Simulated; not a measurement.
Correlation energies from several functionals, in hartree. Species: Rn3+ [Hg] 6p3; Sb [Kr] 4d10 5s2 5p3. Calculated with a radial shooting solver on a logarithmic mesh with Libxc functionals: non-relativistic Kohn-Sham, exchange-only PBE, spin-polarised, spherical densities, point nucleus. Every spin shell is full or empty, so the densities are truly spherical. Functionals are evaluated on that one density, not self-consistently.

| functional | Rn3+ | Sb |
|---|---|---|
| PW92 | -8.8234 | -4.8310 |
| VWN5 | -8.8593 | -4.8525 |
| Chachiyo | -8.7293 | -4.7664 |
| PBE | -5.1940 | -2.6994 |
| LYP | -4.5506 | -2.5524 |
| PW91 | -5.5758 | -2.9164 |
| TPSS | -5.1896 | -2.6998 |
| revTPSS | -5.2306 | -2.7334 |
| SCAN | -5.2214 | -2.6981 |
| r2SCAN | -5.2403 | -2.7147 |
| B95 | -6.4822 | -3.2807 |

Timing: of two timed runs behind this, the shorter took 0.17 s of wall time and the longer 0.24 s, on one thread (processor not recorded).
